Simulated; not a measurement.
Reactions of C$_{2}$H$_{3}$BF$_{2}$O (`FB(F)C1CO1`).

Program: an electronic-structure code. Geometries: PBE0-D4/def2-TZVP. ΔE: electronic, gas phase. CCSD(T)/CBS is the MP2 limit (def2-TZVPP, def2-QZVPP) plus CCSD(T) − MP2 in def2-TZVPP, frozen cores. This one scheme is used for every species, atoms too. Functionals use def2-TZVPP. Open shells (•) are unrestricted, without spin–orbit coupling. Spin–orbit coupling would lower the free atoms: a little for B, C, F, O. Elements past krypton have def2 core potentials. Bonds to Ge, I are less sure, by a few kJ/mol each and by 10 to 20 or more in all where they break to atoms, as the def2 sets lack core-valence functions. Scalar relativity is left out up to krypton. Each species was taken in one conformer, which may not be the lowest.

```tsv
reaction	CCSD(T)/CBS(def2) (kcal/mol)
`FB(F)C1CO1` + `O[SiH3]` → `FB(F)O[SiH3]` + `C1CO1`	-29.4
`FB(F)C1CO1` + `CC(=O)O` → `CC(=O)OB(F)F` + `C1CO1`	-18.9
`FB(F)C1CO1` + H₂S → `FB(F)S` + `C1CO1`	-12.1
`FB(F)C1CO1` + HI → `FB(F)I` + `C1CO1`	?
`FB(F)C1CO1` + NH₃ → `NB(F)F` + `C1CO1`	-24.7
`FB(F)C1CO1` + `CCO` → `CCOB(F)F` + `C1CO1`	-30.1
`FB(F)C1CO1` → B• + 2 C• + 2 F• + 3 H• + O•	946.1
`FB(F)C1CO1` + NH₃ → `NC1CO1` + `FBF`	?
`FB(F)C1CO1` + `[OH][GeH3]` → `[GeH3][O]C1CO1` + `FBF`	?
```

(1) Fill in the missing values. (Best estimate.)

Largest T1 diagnostic: 0.015, for `CC(=O)O`.

Results:

(1) Computed: `FB(F)C1CO1` + HI → `FB(F)I` + `C1CO1`: -9.3 kcal/mol; `FB(F)C1CO1` + NH₃ → `NC1CO1` + `FBF`: +10.2 kcal/mol; `FB(F)C1CO1` + `[OH][GeH3]` → `[GeH3][O]C1CO1` + `FBF`: +13.4 kcal/mol.

Wall-clock times of runs on species here (2 to 11 atoms): PBE0-D4/def2-TZVPP single point (18 runs), 0.25 to 7.5 s each; MP2/def2-QZVPP single point (11 runs), 4.3 to 38 s each; PBE0-D4/def2-TZVP relaxation (18 runs), 0.6 s to 1.8 min each; PBE0-D4/def2-TZVP vibrational analysis (16 runs), 2.9 s to 4.2 min each. They ran on 2 to 4 threads of various AMD EPYC, Arm Neoverse and Intel Xeon processors (where recorded). Some hosts were shared with other jobs. The program was a development build.
